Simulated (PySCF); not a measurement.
What does the PBE0-D3(BJ)/def2-SVP structure of `C[Si]1(Cl)CC1` look like in three dimensions?

```xyz
12
C3H7ClSi angstrom
C      1.7090   -0.7552   -0.3234
Si     0.2263   -0.0659    0.5580
Cl     0.4913   -0.0483    2.6108
C     -0.8771    1.2176   -0.1657
C     -1.4967   -0.2141   -0.0721
H      2.5945   -0.1251   -0.1521
H      1.9358   -1.7744    0.0221
H      1.5043   -0.7861   -1.4045
H     -1.3271    1.9775    0.4831
H     -0.6846    1.5999   -1.1753
H     -1.6958   -0.7223   -1.0232
H     -2.3245   -0.3308    0.6364
```

Any rigid rotation of these coordinates is as good. Atoms count from 1 in this order. Si2 (chlorine-bound silicon) has angles from 50.2° to 123.7°. The 3-membered ring Si2–C4–C5 has internal angles of 50.2° to 64.9°.

Bonds between heavy atoms (Å): C1–Si2 1.858, Si2–Cl3 2.070, Si2–C4 1.841, C4–C5 1.563, Si2–C5 1.841.

Computed with PBE0-D3(BJ)/def2-SVP geometry optimisation, gas phase in PySCF 2.14.0.

Point group: near Cs, missed by 0.10 Å at most; the miss may be what the optimiser left on a soft mode. No PBE0-D3(BJ)/def2-SVP frequencies stand behind this structure, so it isn't proved a minimum.

Run time: the PBE0-D3(BJ)/def2-SVP geometry optimisation behind this (12 atoms in its input) took 49 s on one thread of Arm Neoverse V1, with a peak memory of 0.5 GiB. The host was shared with other jobs, which can slow a run.
